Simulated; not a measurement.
Computed with an electronic-structure code on PBE0-D4/def2-TZVP structures; ΔE is electronic, products minus reactants. CCSD(T)/CBS is the MP2 limit (def2-TZVPP, def2-QZVPP) plus CCSD(T) − MP2 in def2-TZVPP, frozen cores. Functionals use def2-TZVPP. Elements past krypton have def2 core potentials. For As, In outer-core shells are correlated without core-valence functions, which leaves a few kJ/mol of doubt a bond. Scalar relativity is left out up to krypton. One conformer a species, not always the lowest.

Reaction (redistribution): `C[O][In]([CH3])[SH]` + `O[SiH2][AsH2]` → `[CH3][In]([SH])[SiH2]O` + `CO[AsH2]`

| level | ΔE (kJ/mol) |
| --- | --- |
| ωB97M-V | 52.4 |
| CCSD/CBS(def2) | 62.9 |

Task: What does CCSD(T)/CBS give? (Best estimate.)

Result: the program gave: +63.6 kJ/mol. The listed levels differ from it by -11.2, -0.7 kJ/mol.

Largest T1 diagnostic among the species: 0.015.

CCSD(T)/CBS has its own doubt, a few kJ/mol and more with outer-core shells, so smaller differences from it don't rank the levels.

Wall-clock times of runs on species here: PBE0-D4/def2-TZVP vibrational analysis (3 runs), 78 to 95 s each. They ran on 2 threads of AMD EPYC 7B13 or AMD EPYC 7R13 (where recorded), plus one NVIDIA H100 GPU for one of the runs. Some shared hosts and GPUs; development build.
